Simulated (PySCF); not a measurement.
Compound: TeEt2, C₄H₁₀Te.
Bonds: Te1–C2, Te1–C9, C2–C3, C9–C10. Hydrogens: H4, H5 on C2; H6, H7, H8 on C3; H11, H12 on C9; H13, H14, H15 on C10.

Method: PBE0-D3(BJ)/def2-SVP geometry optimisation, gas phase, def2 core potentials past Kr in PySCF 2.14.0; density fitting, grid level 1; the optimiser is geomeTRIC in internal coordinates, started from a GFN2-xTB structure with every atom displaced at random (about 0.03 Å).

At the end of the run (lengths in Å): Te1–C9 2.169, Te1–C2 2.170, C9–H11 1.099, C2–H5 1.100, C3–H6 1.102, C2–C3 1.516, C2–H4 1.099, C2–Te1–C9 93.5°, Te1–C2–C3 111.9°, C9–Te1–C2–C3 -171°, C2–Te1–C9–C10 180°, H4–C2–Te1–C9 66°.

**Question.** These geometries were met on the way; a selection of coordinates is given. Order them by energy above the end point, lowest first.
A. Te1–C9 2.191, Te1–C2 2.170, C9–H11 1.104, C2–H5 1.103, C3–H6 1.101, C2–C3 1.518, C2–H4 1.103, C2–Te1–C9 93.9°, Te1–C2–C3 112.0°, C9–Te1–C2–C3 -170°, C2–Te1–C9–C10 -179°, H4–C2–Te1–C9 67°
B. Te1–C9 2.263, Te1–C2 2.113, C9–H11 1.047, C2–H5 1.065, C3–H6 1.137, C2–C3 1.482, C2–H4 1.068, C2–Te1–C9 91.1°, Te1–C2–C3 109.5°, C9–Te1–C2–C3 -170°, C2–Te1–C9–C10 -179°, H4–C2–Te1–C9 73°
C. Te1–C9 2.136, Te1–C2 2.187, C9–H11 1.099, C2–H5 1.099, C3–H6 1.107, C2–C3 1.520, C2–H4 1.101, C2–Te1–C9 93.6°, Te1–C2–C3 111.7°, C9–Te1–C2–C3 -170°, C2–Te1–C9–C10 -179°, H4–C2–Te1–C9 68°

**Answer.** A (0.005 eV), C (0.032 eV), B (0.344 eV).

```tsv
step	E above end (eV)	rms distance from the end, all atoms (Å)	largest force (eV/Å)	rms shift of all bonds from the end (Å)
2	0.005	0.016	0.238	0.006
1	0.032	0.023	0.634	0.010
0	0.344	0.053	2.794	0.039
```

Rows stand in the order of the answer.

The PBE0-D3(BJ)/def2-SVP geometry optimisation behind this (15 atoms in its input) took 44 s on one thread of Arm Neoverse V1, with a peak memory of 0.52 GiB. The host was shared, so the time is rough.
